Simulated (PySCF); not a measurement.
# TlAt: energy against distance

Set-up: Tl def2-SVP with ECP60, At def2-SVP with ECP60; scalar-relativistic core potentials (PySCF 2.14). Energies in eV from Tl + At in their ground configurations at the same level. State: ¹Σ⁺ (singlet), closed shell.

| R (Å) | r²SCAN | PBE |
| --- | --- | --- |
| 2.537 | -2.525 | -2.574 |
| 2.655 | -3.012 | -3.073 |
| 2.773 | -3.271 | -3.343 |
| 2.861 | -3.360 | -3.441 |
| 2.950 | -3.386 | -3.474 |
| 3.038 | -3.363 | -3.460 |
| 3.156 | -3.280 | -3.388 |
| 3.304 | -3.122 | -3.243 |
| 3.481 | -2.890 | -3.027 |
| 3.717 | -2.557 | -2.713 |

Problem. Put a parabola through the three lowest points of the r²SCAN curve and estimate Re, k and ωe (reduced mass 103.7 u; 1 eV/Å² = 0.16022 mdyn/Å; ωe = 1302.8·√(k/μ) cm⁻¹).

Solution. Through R = 2.861, 2.95, 3.038 Å the second-order coefficient is 3.13 eV/Å², so Re ≈ 2.952 Å, k ≈ 1.00 mdyn/Å and ωe ≈ 128 cm⁻¹. A polynomial fit of higher order to the unrounded r²SCAN energies gives Re = 2.948 Å, k = 0.977 mdyn/Å, ωe = 126 cm⁻¹; anharmonicity and rounding make the difference.

The higher-order fit for each curve: r²SCAN: Re = 2.948 Å, ωe = 126 cm⁻¹, De = 3.39 eV; PBE: Re = 2.964 Å, ωe = 123 cm⁻¹, De = 3.47 eV.

These are scalar-relativistic numbers at best; spin–orbit coupling would shift them, the dissociation energy most.
